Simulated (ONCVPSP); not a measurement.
Cutoff test, Zr, ONCV

- Element: Zr
- Generator: ONCVPSP 4.0.1
- Type: optimised norm-conserving Vanderbilt (ONCV)
- Functional: revPBE
- Relativity: scalar-relativistic
- Frozen core: [Ar] 3d10
- Valence charge: 12
- Reference configuration: 4s2 4p6 4d2 5s1 (charge +1)
- Partial waves: 4s+5s: rc 1.55 bohr, ncon 4, nbas 8, qcut 7.4 1/bohr, 2 projectors; 4p: rc 2.10 bohr, ncon 4, nbas 8, qcut 7.8 1/bohr, 3 projectors, debl 1.1 Ha; 4d: rc 2.65 bohr, ncon 4, nbas 9, qcut 6.6 1/bohr, 2 projectors, debl 0.5 Ha
- Local potential: polynomial inside 1.25 bohr (lpopt 5, dvloc0 3 Ha)
- Core correction: none

In the p channel the program set the typed energies aside and used -1.437, 0.250, 1.350 Ha.

Question: For each optimised wave give the share of its norm inside rc, the residual kinetic energy above qcut (Ha) and the cutoffs (Ha) for errors of 10, 1, 0.1 and 0.01 mHa per electron.

Answer:

```csv
wave,norm inside rc,residual KE,10 mHa,1 mHa,0.1 mHa,0.01 mHa
4s,0.808,1.1e-05,16.3,20.8,24.2,27.9
5s,0.050,4.2e-06,12.7,18.4,22.8,26.2
4p,0.918,8.0e-09,7.5,9.6,12.5,20.3
p projector 2,0.059,1.1e-08,6.1,8.5,15.2,21.3
p projector 3,0.155,8.9e-08,7.4,11.0,20.5,24.8
4d,0.756,7.3e-09,9.4,12.6,15.1,17.1
d projector 2,0.163,1.2e-08,8.9,12.2,15.1,17.2
```

The occupied waves need 21 Ha and 24 Ha for 1 and 0.1 mHa.

Time and hardware: the ONCVPSP run behind this needed 8.3 s of wall time on one thread (processor not recorded).
